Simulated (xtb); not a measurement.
xtb input (GFN1-xTB):

```bash
xtb mol.xyz --gfn 1 --sp --chrg 0 --uhf 1
```
mol.xyz:
```
5

C      0.46427946    -0.48240700     0.01662363
C     -0.82872389    -0.29631369     0.06169665
F     -1.71110156    -1.27296619     0.17958185
F     -1.44309498     0.87950949    -0.00273059
Cl     1.79849620     0.48314321    -0.12126959
```

Output:

```
-----------------------------------------------------------
     |                   =====================                   |
     |                           x T B                           |
     |                   =====================                   |
     |                         S. Grimme                         |
     |          Mulliken Center for Theoretical Chemistry        |
     |                    University of Bonn                     |
      -----------------------------------------------------------

   xtb is free software: you can redistribute it and/or modify it under
   the terms of the GNU Lesser General Public License as published by
   the Free Software Foundation, either version 3 of the License, or
   (at your option) any later version.

   xtb is distributed in the hope that it will be useful,
   but WITHOUT ANY WARRANTY; without even the implied warranty of
   MERCHANTABILITY or FITNESS FOR A PARTICULAR PURPOSE.  See the
   GNU Lesser General Public License for more details.

   Cite this work as:
   * C. Bannwarth, E. Caldeweyher, S. Ehlert, A. Hansen, P. Pracht,
     J. Seibert, S. Spicher, S. Grimme, WIREs Comput. Mol. Sci., 2020, 11,
     e01493. DOI: 10.1002/wcms.1493

   for GFN2-xTB:
   * C. Bannwarth, S. Ehlert and S. Grimme., J. Chem. Theory Comput., 2019,
     15, 1652-1671. DOI: 10.1021/acs.jctc.8b01176
   for GFN1-xTB:
   * S. Grimme, C. Bannwarth, P. Shushkov, J. Chem. Theory Comput., 2017,
     13, 1989-2009. DOI: 10.1021/acs.jctc.7b00118
   for GFN0-xTB:
   * P. Pracht, E. Caldeweyher, S. Ehlert, S. Grimme, ChemRxiv, 2019, preprint.
     DOI: 10.26434/chemrxiv.8326202.v1
   for GFN-FF:
   * S. Spicher and S. Grimme, Angew. Chem. Int. Ed., 2020, 59, 15665-15673.
     DOI: 10.1002/anie.202004239

   for ALPB and GBSA implicit solvation:
   * S. Ehlert, M. Stahn, S. Spicher, S. Grimme, J. Chem. Theory Comput.,
     2021, 17, 4250-4261. DOI: 10.1021/acs.jctc.1c00471

   for ddCOSMO and CPCM-X implicit solvation:
   * M. Stahn, S. Ehlert, S. Grimme, J. Phys. Chem. A,
     2023, XX, XXXX-XXXX. DOI: 10.1021/acs.jpca.3c04382

   for DFT-D4:
   * E. Caldeweyher, C. Bannwarth and S. Grimme, J. Chem. Phys., 2017,
     147, 034112. DOI: 10.1063/1.4993215
   * E. Caldeweyher, S. Ehlert, A. Hansen, H. Neugebauer, S. Spicher,
     C. Bannwarth and S. Grimme, J. Chem. Phys., 2019, 150, 154122.
     DOI: 10.1063/1.5090222
   * E. Caldeweyher, J.-M. Mewes, S. Ehlert and S. Grimme, Phys. Chem. Chem. Phys.
     2020, 22, 8499-8512. DOI: 10.1039/D0CP00502A

   for sTDA-xTB:
   * S. Grimme and C. Bannwarth, J. Chem. Phys., 2016, 145, 054103.
     DOI: 10.1063/1.4959605

   in the mass-spec context:
   * V. Asgeirsson, C. Bauer and S. Grimme, Chem. Sci., 2017, 8, 4879.
[...]
        15        1.0000           -0.4008596             -10.9079 (HOMO)
        16                         -0.2489401              -6.7740 (LUMO)
        17                         -0.2012640              -5.4767
        18                         -0.0804113              -2.1881
        19                         -0.0802659              -2.1841
        20                         -0.0653722              -1.7789
       ...                                ...                  ...
        25                          0.6630300              18.0420
      -------------------------------------------------------------
                  HL-Gap            0.1519195 Eh            4.1339 eV
             Fermi-level           -0.3709873 Eh          -10.0951 eV

 SCC (total)                   0 d,  0 h,  0 min,  0.006 sec
 SCC setup                      ...        0 min,  0.000 sec (  2.007%)
 Dispersion                     ...        0 min,  0.000 sec (  0.840%)
 classical contributions        ...        0 min,  0.000 sec (  0.327%)
 integral evaluation            ...        0 min,  0.002 sec ( 25.754%)
 iterations                     ...        0 min,  0.002 sec ( 32.306%)
 molecular gradient             ...        0 min,  0.002 sec ( 35.071%)
 printout                       ...        0 min,  0.000 sec (  3.398%)

         :::::::::::::::::::::::::::::::::::::::::::::::::::::
         ::                     SUMMARY                     ::
         :::::::::::::::::::::::::::::::::::::::::::::::::::::
         :: total energy             -18.639051746714 Eh    ::
         :: gradient norm              0.019113885974 Eh/a0 ::
         :: HOMO-LUMO gap              4.133938936467 eV    ::
         ::.................................................::
         :: SCC energy               -18.727405519913 Eh    ::
         :: -> electrostatic           0.032302318905 Eh    ::
         :: repulsion energy           0.089636630575 Eh    ::
         :: dispersion energy         -0.001282857376 Eh    ::
         :: halogen bond corr.         0.000000000000 Eh    ::
         :: add. restraining           0.000000000000 Eh    ::
         :: total charge              -0.000000000000 e     ::
         :::::::::::::::::::::::::::::::::::::::::::::::::::::

           -------------------------------------------------
          |                Property Printout                |
           -------------------------------------------------

    * Orbital Energies and Occupations

         #    Occupation            Energy/Eh            Energy/eV
      -------------------------------------------------------------
         1        2.0000           -0.9520401             -25.9063
       ...           ...                  ...                  ...
         3        2.0000           -0.8878155             -24.1587
         4        2.0000           -0.6976307             -18.9835
         5        2.0000           -0.6475498             -17.6207
         6        2.0000           -0.6251281             -17.0106
         7        2.0000           -0.6208804             -16.8950
         8        2.0000           -0.5941298             -16.1671
         9        2.0000           -0.5689279             -15.4813
        10        2.0000           -0.5570680             -15.1586
        11        2.0000           -0.5505287             -14.9806
        12        2.0000           -0.5259657             -14.3123
        13        2.0000           -0.5174625             -14.0809
        14        2.0000           -0.4332901             -11.7904
        15        1.0000           -0.4008596             -10.9079 (HOMO)
        16                         -0.2489401              -6.7740 (LUMO)
        17                         -0.2012640              -5.4767
Note: The following floating-point exceptions are signalling: IEEE_DENORMAL
normal termination of xtb
        18                         -0.0804113              -2.1881
        19                         -0.0802659              -2.1841
        20                         -0.0653722              -1.7789
        21                         -0.0340107              -0.9255
        22                         -0.0012383              -0.0337
        23                          0.0828023               2.2532
        24                          0.3237355               8.8093
        25                          0.6630300              18.0420
      -------------------------------------------------------------
                  HL-Gap            0.1519195 Eh            4.1339 eV
             Fermi-level           -0.3709873 Eh          -10.0951 eV

  Mulliken/CM5 charges         n(s)   n(p)   n(d)
     1C    -0.06055 -0.05758   1.138  2.923  0.000
     2C     0.43616  0.47509   0.976  2.587  0.000
     3F    -0.22887 -0.25023   1.818  5.411  0.000
     4F    -0.23226 -0.25344   1.825  5.407  0.000
     5Cl    0.08552  0.08615   1.934  4.957  0.023

Wiberg/Mayer (AO) data.
largest (>0.10) Wiberg bond orders for each atom

 ---------------------------------------------------------------------------
     #   Z sym  total        # sym  WBO       # sym  WBO       # sym  WBO
 ---------------------------------------------------------------------------
     1   6 C    3.388 --     2 C    1.824     5 Cl   1.371     4 F    0.109
     2   6 C    3.791 --     1 C    1.824     3 F    0.952     4 F    0.926
     3   9 F    1.106 --     2 C    0.952
     4   9 F    1.107 --     2 C    0.926     1 C    0.109
     5  17 Cl   1.511 --     1 C    1.371
 ---------------------------------------------------------------------------

Topologies differ in total number of bonds
Writing topology from bond orders to xtbtopo.mol

 dipole moment from electron density (au)
     X       Y       Z
   0.7704   0.1922  -0.0508  total (Debye):    2.022

           -------------------------------------------------
          | TOTAL ENERGY              -18.639051746714 Eh   |
          | GRADIENT NORM               0.019113885974 Eh/α |
          | HOMO-LUMO GAP               4.133938936467 eV   |
           -------------------------------------------------

------------------------------------------------------------------------
------------------------------------------------------------------------
 total:
 SCF:
```
